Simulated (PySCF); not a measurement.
Screening by computed properties: pick the candidate that meets the target.

Species are written as SMILES; each is one conformer at its optimised geometry, gas phase, non-relativistic unless stated; the electronic structure was computed with PySCF and density fitting.

The conformers computed, where there is a choice (atom-mapped SMILES and torsion angles):
- `[CH2:1]=[C:2]([C:3]#[N:4])[S@@:5](=[O:6])[CH:7][F:8]`: C1–C2–S5–O6 3°, C2–S5–C7–F8 84°
- `[O:1]=[CH:2][NH:3]/[CH:4]=[CH:5]/[C:6]=[CH:7]\[Cl:8]`: O1–C2–N3–C4 0°, C2–N3–C4–C5 180°
- `[CH3:1][CH:2][CH2:3][F:4]`: C1–C2–C3–F4 126°

Question: Wanted: isotropic g value above 2.0032 (unrestricted B3LYP/pcH-1, mean-field spin–orbit) and smallest rotational constant above 0.7 GHz (GFN2-xTB), at GFN2-xTB geometries. Which candidate meets both?
A. `Cl/C=[C]\C=C\NC=O` [radical]
B. `C#C[C@]12C[C@H]3[C@@H]2[C]1C3(F)F` [radical]
C. `C[CH]CF` [radical]
D. `[CH](F)[S@@](C(=C)C#N)=O` [radical]

Answer: D. Computed values:
```csv
species,isotropic g value,smallest rotational constant
Cl/C=[C]\C=C\NC=O [radical],2.00184,0.485 GHz
C[CH]CF [radical],2.00241,3.798 GHz
C#C[C@]12C[C@H]3[C@@H]2[C]1C3(F)F [radical],2.00295,0.930 GHz
[CH](F)[S@@](C(=C)C#N)=O [radical],2.00344,1.065 GHz
```

Run times: 4 timed runs behind this (inputs of 10 to 15 atoms) needed 12 to 96 s of wall time each, on one thread of various Arm Neoverse and Intel Xeon processors. The hosts were shared with other jobs.
